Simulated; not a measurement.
Yb+, configuration [Xe] 4f14 6s(up 0.75, down 0.25) (fractional occupations, a model configuration).

All-electron calculation, scalar-relativistic Kohn-Sham, PBE, spin-polarised, spherical densities, finite nucleus; Fermi nuclear charge, rms radius 5.3108 fm. Program: a radial shooting solver on a logarithmic mesh with Libxc functionals.

Energy parts (eV):
| part | energy |
|---|---|
| total | -382535.03 |
| kinetic | 416765.44 |
| electron-nucleus | -941107.55 |
| Hartree | 149769.37 |
| exchange-correlation | -7962.29 |

Orbitals (lengths in bohr, moments of r in powers of bohr; <r^-3> diverges for s and p1/2):
orbital  occ.  eigenvalue (eV)   <1/r>      <r^2>  <r^-3>
1s up       1        -61233.88   80.62  0.0005300       -
1s down     1        -61233.87   80.62  0.0005300       -
2s up       1        -10380.63   18.80   0.008211       -
2s down     1        -10380.63   18.80   0.008211       -
2p up       3        -9151.066   17.26   0.006714   15970
2p down     3        -9151.063   17.26   0.006714   15970
3s down     1        -2344.960   6.945    0.05369       -
3s up       1        -2344.958   6.945    0.05369       -
3p down     3        -1974.170   6.466    0.05419    3484
3p up       3        -1974.168   6.466    0.05419    3484
3d down     5        -1522.372   6.123    0.04509   458.0
3d up       5        -1522.371   6.123    0.04509   458.0
4s down     1        -466.6824   2.935     0.2688       -
4s up       1        -466.6778   2.935     0.2688       -
4p down     3        -344.9598   2.678     0.3057   790.0
4p up       3        -344.9562   2.678     0.3057   790.0
4d down     5        -184.6452   2.366     0.3644   87.38
4d up       5        -184.6439   2.366     0.3644   87.38
5s up       1         -61.7224   1.096      1.648       -
5s down     1         -61.6885   1.097      1.645       -
5p up       3         -34.2479  0.9001      2.398   94.52
5p down     3         -34.1756  0.9016      2.386   94.88
4f up       7          -9.7467   1.730     0.8659   12.28
4f down     7          -9.7304   1.733     0.8564   12.31
6s up    0.75          -9.4607  0.3538      14.12       -
6s down  0.25          -9.0803  0.3543      14.12       -

The highest occupied level is 6s down at -9.080 eV. Spin moment in Bohr magnetons: 0.5. The density falls to 0.001 e/bohr^3 at r = 4.33 bohr. Summed over all electrons, <r^2> = 50.78 bohr^2, which gives a Langevin (diamagnetic) susceptibility term of -40.2 x 10^-6 cm^3/mol. The electron density at the nucleus is 1.085e+06 e/bohr^3 (large components only).

The calculation behind this took 0.27 s of wall time on one thread (processor not recorded).
